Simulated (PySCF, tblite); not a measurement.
Compound: C4H7BrO2Si.
SMILES: `O=C(O)/C=C(\Br)C[SiH3]`

Jobs on this species (15 atoms, 96 electrons) with PySCF (density fitting). Hardware of each: one thread of an Arm Neoverse V1, no GPU (shared host). Times come from a shared host and carry two figures at best.

**Question.** Rank these jobs by wall time, shortest first.
B. PBE0/def2-SVPD; 8 singlets by full TDDFT, 3 Tamm–Dancoff triplets, polarisability; 247 basis functions
C. PBE0/pcSseg-1; shieldings, charges and field gradients; 202 basis functions

**Answer.** C (38 s), B (69 s).

All jobs:

| level and settings | work | basis functions | SCF cycles | wall time |
| --- | --- | --- | --- | --- |
| PBE0/pcSseg-1 | shieldings, charges and field gradients | 202 | 13 | 38 s |
| PBE0/def2-SVPD | 8 singlets by full TDDFT, 3 Tamm–Dancoff triplets, polarisability | 247 | 13 | 69 s |
